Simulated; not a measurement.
Program: an electronic-structure code. Geometries: PBE0-D4/def2-TZVP. ΔE: electronic, gas phase. CBS: MP2 limit from def2 TZ/QZ plus the TZ coupled-cluster correction, frozen cores. Functionals use def2-TZVPP. HSE06 is defined as in plane-wave codes. For Ga outer-core shells are correlated without core-valence functions, which leaves a few kJ/mol of doubt a bond. Scalar relativity is left out up to krypton. One conformer a species, not always the lowest. Close contacts that the SMILES don't draw, and that count in the energies: Ga···N 2.54 Å in `C[CH](N)[GaH2]`.

Consider the formal exchange of groups at a Ga–C bond: `C[CH](N)[GaH2]` + `O[SiH2][SiH3]` → `O[SiH]([SiH3])[GaH2]` + `CCN`.

| level | ΔE (kJ/mol) | difference from CCSD(T)/CBS |
| --- | --- | --- |
| BLYP-D4 | -42.4 | -1.1 |
| HSE06-D4 | -53.2 | -11.9 |
| BHLYP-D4 | -54.7 | -13.4 |
| PBE | -48.2 | -6.9 |
| revPBE | -52.8 | -11.5 |
| HSE06 | -53.7 | -12.4 |
| CAM-B3LYP | -47.3 | -6.0 |
| RPA@PBE/def2-TZVPP | -39.8 | 1.5 |
| HF/def2-SVP | -64.1 | -22.8 |
| CCSD/def2-SVP | -47.9 | -6.6 |
| CCSD(T)/CBS | -41.3 | 0 |

Largest T1 diagnostic among the species: 0.014.

From BLYP to BHLYP (50 % exact exchange), in def2-TZVPP and without D4, ΔE moves by −8.3 kJ/mol. In def2-TZVPP, CCSD(T) changes the Hartree–Fock value by +18.6 kJ/mol (the triples alone add +3.7 kJ/mol) and MP2 changes it by +24.8 kJ/mol. Leaving LDA and LC-ωPBE aside and taking each functional with its dispersion term where it has one, the values spread over 12.3 kJ/mol, from BHLYP-D4 to BLYP-D4. LDA lies +13.4 kJ/mol from PBE without D4.

CCSD(T)/CBS has its own doubt, a few kJ/mol and more with outer-core shells, so smaller differences from it don't rank the levels.

Wall-clock times of runs on species here (9 to 12 atoms): BLYP-D4/def2-TZVPP single point (4 runs), 0.95 to 3.4 s each on 2 to 4 threads; PBE0-D4/def2-TZVP vibrational analysis (4 runs), 47 s to 2.5 min each on 2 to 4 threads, plus one NVIDIA H100 GPU for one of the runs. They ran on AMD EPYC 7R13 or Arm Neoverse V2 (where recorded). Some hosts and some GPUs were shared, so the times are rough. The program was a development build.
